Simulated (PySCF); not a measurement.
A series of related molecules.

All values: PBE0/pcSseg-1 (PySCF) at GFN2-xTB geometries, gas phase, one conformer each.

(1) Rank by HOMO–LUMO gap, highest first.
A. `COC/C(C)=C\CCF`
B. `COC/C(C)=C/[C@H](C)F`
C. `COC/C(=C\CF)OC`
D. `COC[C@H](C)CCF`
E. `COC/C(C)=C\[SiH2]F`

(2) Rank by dipole moment, lowest first.
A. `[CH3:1][O:2][CH2:3]/[C:4]([CH3:5])=[CH:6]\[SiH2:7][F:8]` with C1–O2–C3–C4 163°, O2–C3–C4–C5 154°, C4–C6–Si7–F8 -52°
B. `[CH3:1][O:2][CH2:3]/[C:4]([CH3:5])=[CH:6]/[C@H:7]([CH3:8])[F:9]` with C1–O2–C3–C4 180°, O2–C3–C4–C5 56°, C4–C6–C7–C8 -90°
C. `[CH3:1][O:2][CH2:3]/[C:4](=[CH:5]\[CH2:6][F:7])[SiH2:8][CH3:9]` with C1–O2–C3–C4 178°, O2–C3–C4–C5 176°, C4–C5–C6–F7 176°, C3–C4–Si8–C9 -68°
D. `[CH3:1][SiH2:2][O:3][CH2:4]/[C:5]([CH3:6])=[CH:7]\[CH2:8][F:9]` with C1–Si2–O3–C4 -178°, Si2–O3–C4–C5 -176°, O3–C4–C5–C6 47°, C5–C7–C8–F9 -56°
E. `[CH3:1][O:2][CH2:3]/[C:4]([CH3:5])=[CH:6]\[CH2:7][CH2:8][F:9]` with C1–O2–C3–C4 180°, O2–C3–C4–C5 -116°, C4–C6–C7–C8 -139°, C6–C7–C8–F9 -66°
F. `[CH3:1][O:2][CH2:3]/[C:4](=[CH:5]\[CH2:6][F:7])[O:8][CH3:9]` with C1–O2–C3–C4 -179°, O2–C3–C4–C5 55°, C4–C5–C6–F7 152°, C3–C4–O8–C9 -179°

(3) Rank by HOMO energy, highest first.
A. `COC/C(=C\CF)OC`
B. `COC/C(C)=C\CCF`
C. `C[SiH2]OC/C(C)=C\CF`
D. `COC[C@H](C)CCF`

Results:

(1) D (8.90 eV), B (7.45 eV), A (7.25 eV), C (7.09 eV), E (6.94 eV).

(2) D (1.34 D), B (2.04 D), F (2.21 D), E (2.84 D), A (3.02 D), C (3.18 D).

(3) A (-6.56 eV), B (-6.93 eV), C (-7.34 eV), D (-7.56 eV).

All values together:

```tsv
SMILES	formula	μ (D)	HOMO (eV)	LUMO (eV)	lowest IAO charge (e)	highest IAO charge (e)	lowest Hirshfeld charge (e)	highest Hirshfeld charge (e)
COC/C(=C\CF)[SiH2]C	C6H13FOSi	3.18	-7.26	-0.24	-0.715 (C)	+0.772 (Si)	-0.216 (C)	+0.322 (Si)
COC/C(C)=C\[SiH2]F	C5H11FOSi	3.02	-7.44	-0.50	-0.554 (F)	+1.068 (Si)	-0.213 (F)	+0.377 (Si)
COC/C(C)=C\CCF	C7H13FO	2.84	-6.93	0.32	-0.421 (C)	+0.158 (H)	-0.136 (O)	+0.051 (H)
CO[SiH2]/C(C)=C/CF	C5H11FOSi	2.12	-7.25	-0.11	-0.641 (O)	+1.007 (Si)	-0.216 (O)	+0.383 (Si)
COC/C(C)=C/[C@H](C)F	C7H13FO	2.04	-7.23	0.22	-0.433 (C)	+0.185 (C)	-0.139 (O)	+0.067 (C)
COC/C(=C\CF)OC	C6H11FO2	2.21	-6.56	0.53	-0.390 (O)	+0.198 (C)	-0.134 (F)	+0.068 (C)
COC[C@H](C)CCF	C6H13FO	3.02	-7.56	1.35	-0.418 (C)	+0.159 (H)	-0.137 (F)	+0.051 (H)
C[SiH2]OC/C(C)=C\CF	C6H13FOSi	1.34	-7.34	-0.16	-0.730 (C)	+1.020 (Si)	-0.215 (C)	+0.404 (Si)
```

Conformers: `[CH3:1][O:2][CH2:3]/[C:4](=[CH:5]\[CH2:6][F:7])[SiH2:8][CH3:9]` with C1–O2–C3–C4 178°, O2–C3–C4–C5 176°, C4–C5–C6–F7 176°, C3–C4–Si8–C9 -68°; `[CH3:1][O:2][CH2:3]/[C:4]([CH3:5])=[CH:6]\[SiH2:7][F:8]` with C1–O2–C3–C4 163°, O2–C3–C4–C5 154°, C4–C6–Si7–F8 -52°; `[CH3:1][O:2][CH2:3]/[C:4]([CH3:5])=[CH:6]\[CH2:7][CH2:8][F:9]` with C1–O2–C3–C4 180°, O2–C3–C4–C5 -116°, C4–C6–C7–C8 -139°, C6–C7–C8–F9 -66°; `[CH3:1][O:2][SiH2:3]/[C:4]([CH3:5])=[CH:6]/[CH2:7][F:8]` with C1–O2–Si3–C4 -179°, O2–Si3–C4–C5 -178°, C4–C6–C7–F8 -179°; `[CH3:1][O:2][CH2:3]/[C:4]([CH3:5])=[CH:6]/[C@H:7]([CH3:8])[F:9]` with C1–O2–C3–C4 180°, O2–C3–C4–C5 56°, C4–C6–C7–C8 -90°; `[CH3:1][O:2][CH2:3]/[C:4](=[CH:5]\[CH2:6][F:7])[O:8][CH3:9]` with C1–O2–C3–C4 -179°, O2–C3–C4–C5 55°, C4–C5–C6–F7 152°, C3–C4–O8–C9 -179°; `[CH3:1][O:2][CH2:3][C@H:4]([CH3:5])[CH2:6][CH2:7][F:8]` with C1–O2–C3–C4 179°, O2–C3–C4–C5 -162°, C3–C4–C6–C7 -64°, C4–C6–C7–F8 -171°; `[CH3:1][SiH2:2][O:3][CH2:4]/[C:5]([CH3:6])=[CH:7]\[CH2:8][F:9]` with C1–Si2–O3–C4 -178°, Si2–O3–C4–C5 -176°, O3–C4–C5–C6 47°, C5–C7–C8–F9 -56°.

Time and hardware: 8 timed runs behind this (PBE0/pcSseg-1 NMR shielding; inputs of 19 to 22 atoms) needed 60 to 99 s of wall time each (median 83 s), on one thread of Arm Neoverse N1. The hosts were shared with other jobs, which can slow a run.
